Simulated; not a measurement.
Two members of one family (GaF3 adduct), computed with an electronic-structure code in the gas phase. Binding counts from free atoms in the multiplicity of their measured ground term, without zero-point energy. The structures are stationary points that may keep the symmetry of their start.

First: Ga(NMe3)F3 (singlet, charge 0, PBE-D4/def2-SVP geometry).

```xyz
17

Ga   -1.576    0.644    0.807
N     0.154   -0.063   -0.079
C     1.254    0.844    0.324
C     0.371   -1.441    0.421
C    -0.064   -0.041   -1.544
H     2.219    0.518   -0.121
H     1.327    0.846    1.428
H     1.010    1.869   -0.014
H     0.459   -1.409    1.523
H    -0.508   -2.057    0.157
H     1.291   -1.881   -0.020
H    -0.936   -0.679   -1.783
H    -0.291    0.997   -1.854
H     0.835   -0.410   -2.083
F    -1.666    2.270    0.093
F    -1.125    0.546    2.525
F    -2.754   -0.554    0.220
```

```csv
level,HOMO (eV),LUMO (eV),gap (eV),binding per atom (eV)
PBE-D4/def2-SVP,-7.54,-0.99,6.54,4.05
PBE-D4/def2-TZVP,-7.69,-1.29,6.40,4.00
r2SCAN-D4/def2-TZVP,-8.02,-0.89,7.13,3.93
PBE0-D4/def2-SVP,-9.15,0.00,9.15,3.96
ωB97M-V/def2-TZVP,-11.51,1.46,12.96,3.93
```

Second: Ga(IMe)F3 (singlet, charge 0, PBE-D4/def2-SVP geometry).

Cartesian coordinates in Å:
```
Ga 2.187 -0.212 0.526
C 0.215 -0.027 0.048
N -0.845 -0.505 0.750
C -0.723 -1.275 1.987
C -2.031 -0.151 0.130
C -1.691 0.563 -0.994
N -0.308 0.623 -1.022
C 0.499 1.289 -2.045
H -0.948 -0.633 2.862
H -1.431 -2.125 1.962
H 0.318 -1.653 2.050
H -3.010 -0.441 0.524
H -2.315 1.017 -1.770
H 1.533 0.895 -1.971
H 0.083 1.065 -3.045
H 0.496 2.384 -1.880
F 3.019 -0.207 -1.073
F 2.270 -1.774 1.421
F 2.682 1.168 1.540
```

Problem. Estimate the same table for the second.

Solution. 
```
              level  HOMO (eV)  LUMO (eV)  gap (eV)  binding per atom (eV)
    PBE-D4/def2-SVP      -6.99      -1.86      5.13                   4.57
   PBE-D4/def2-TZVP      -7.10      -2.00      5.10                   4.50
r2SCAN-D4/def2-TZVP      -7.29      -1.85      5.44                   4.36
   PBE0-D4/def2-SVP      -8.19      -0.96      7.23                   4.44
  ωB97M-V/def2-TZVP     -10.34       1.04     11.38                   4.35
```

Wall-clock times with 17 to 19 atoms in the input: PBE-D4/def2-SVP single point (2 runs), 1.2 to 8.5 s each; PBE0-D4/def2-SVP single point (2 runs), 1.9 to 12 s each; PBE0-D4/def2-TZVP single point (2 runs), 8.5 to 25 s each; PBE-D4/def2-TZVP single point (5 runs), 2.5 to 79 s each; PBE-D4/def2-SVP relaxation (2 runs), 14 to 35 s each; wB97M-V/def2-TZVP single point (2 runs), 11 to 54 s each; r2SCAN-D4/def2-TZVP single point (4 runs), 4.2 to 67 s each. They ran on 4 threads of AMD EPYC or AMD EPYC 9R45. The times give a sense of scale, and aren't a controlled comparison. The hosts were shared with other jobs. The program was a development build.
